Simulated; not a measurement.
`CO[SiH](N)F` + `NC[SiH2]Cl` → `CNC[SiH2]Cl` + `N[SiH](O)F`  (substitution at a C–O bond)

Computed with an electronic-structure code on PBE0-D4/def2-TZVP structures; ΔE is electronic, products minus reactants. CBS: MP2 limit from def2 TZ/QZ plus the TZ coupled-cluster correction, frozen cores. This one scheme is used for every species. Functionals use def2-TZVPP. B3LYP here is the variant with VWN-RPA as its local correlation; programs differ in this. One conformer a species, not always the lowest.

Task: Is it downhill or uphill in electronic energy at CCSD(T)/CBS, and by how much? (An estimate is asked.)

Result: the program gave: Downhill: ΔE = -0.26 eV.

Task: What do these levels give: PBE-D4, r2SCAN-D4, B3LYP-D4, ωB97X-V, ωB97M-V, B2PLYP, B3LYP, HF/def2-TZVPP, CCSD/def2-TZVPP, CCSD(T)/def2-TZVPP, HF/CBS(def2), CCSD/CBS(def2)? (An estimate is asked.)

Result: Computed: PBE-D4 -0.25, r2SCAN-D4 -0.24, B3LYP-D4 -0.21, ωB97X-V -0.21, ωB97M-V -0.23, B2PLYP -0.21, B3LYP -0.17, HF/def2-TZVPP -0.12, CCSD/def2-TZVPP -0.24, CCSD(T)/def2-TZVPP -0.25, HF/CBS(def2) -0.12, CCSD/CBS(def2) -0.24 eV.

Largest T1 diagnostic among the species: 0.011.

The D4 term adds −0.03 eV with B3LYP and −0.02 eV with PBE0; it sums over pairs of atoms, weighted by their polarisabilities, and B3LYP, whose exchange is more repulsive, gets the larger term. In def2-TZVPP, CCSD(T) changes the Hartree–Fock value by −0.13 eV (the triples alone add −0.02 eV) and MP2 changes it by −0.17 eV.

Wall times of runs on species here (8 to 13 atoms): PBE0-D4/def2-TZVPP single point (4 runs), 1.5 to 4.3 s each; r2SCAN-D4/def2-TZVPP single point (4 runs), 2.6 to 7 s each; wB97M-V/def2-TZVPP single point (4 runs), 6 to 16 s each; PBE0-D4/def2-TZVP vibrational analysis (3 runs), 80 s to 2 min each. They ran on 2 to 4 threads of various AMD EPYC, Arm Neoverse and Intel Xeon processors (where recorded). Some hosts were shared with other jobs. The program was a development build.
